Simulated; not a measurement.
Results of a calculation; reference values are marked as such.
Th L, configuration [Kr] 4d5. Code: a radial shooting solver on a logarithmic mesh with Libxc functionals. Model: Dirac Kohn-Sham, relativistic LDA (MacDonald-Vosko exchange, VWN5 correlation), spin-unpolarised, spherical densities, finite nucleus; open shells fill j = l - 1/2 first; Fermi nuclear charge, rms radius 5.7848 fm.

Spin-orbit splittings of the eigenvalues, e(l+1/2) - e(l-1/2), with zeta = 2 splitting/(2l+1) and mean radii in bohr:

shell  occ.  splitting (eV)  zeta (eV)  <r> j=l-1/2  <r> j=l+1/2
2p        6            3381       2254      0.04768      0.05755
3p        6           794.3      529.5       0.1421       0.1591
3d       10               ?          ?       0.1371       0.1422
4p        6           255.9      170.6       0.3025       0.3284
4d        5           52.84      21.14       0.3154       0.3225

Estimate the 3d splitting.

Answer. 165.1 eV (zeta = 66.06 eV).

Run time: the calculation behind this took 0.1 s (wall time) on one thread (processor not recorded).
